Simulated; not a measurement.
`C#COCCS` + `BN` → `BNCS` + `C#COC`  (substitution at a C–C bond)

Isolated molecules relaxed with PBE0-D4/def2-TZVP; ΔE leaves out vibrations. CCSD(T)/CBS is the MP2 limit (def2-TZVPP, def2-QZVPP) plus CCSD(T) − MP2 in def2-TZVPP, frozen cores. This one scheme is used for every species. DFT in def2-TZVPP. B3LYP here is the variant with VWN-RPA as its local correlation; programs differ in this. Each species was taken in one conformer, which may not be the lowest.

**Question.** Is it downhill or uphill in electronic energy at CCSD(T)/CBS, and by how much? (Best estimate.)

**Answer.** Computed: Uphill: ΔE = +9.9 kcal/mol.

**Question.** What do these levels give: ωB97M-V, B3LYP, HF/def2-TZVPP, MP2/def2-TZVPP, MP2/def2-QZVPP, CCSD/CBS(def2)? (An estimate is asked.)

**Answer.** The calculation gave: ωB97M-V 9.6, B3LYP 7.9, HF/def2-TZVPP 8.6, MP2/def2-TZVPP 10.2, MP2/def2-QZVPP 10.4, CCSD/CBS(def2) 9.8 kcal/mol.

Largest T1 diagnostic among the species: 0.013.

In def2-TZVPP, CCSD(T) changes the Hartree–Fock value by +1.0 kcal/mol (the triples alone add +0.1 kcal/mol) and MP2 changes it by +1.6 kcal/mol.

Wall times of runs on species here (6 to 12 atoms): PBE0-D4/def2-TZVPP single point (4 runs), 0.65 to 4.1 s each; CCSD(T)/def2-TZVPP single point (4 runs), 2.1 s to 5.3 min each. They ran on 2 to 4 threads of Arm Neoverse V2 or Intel Xeon Platinum 8375C (where recorded). Some hosts were shared, and the program was a development build.
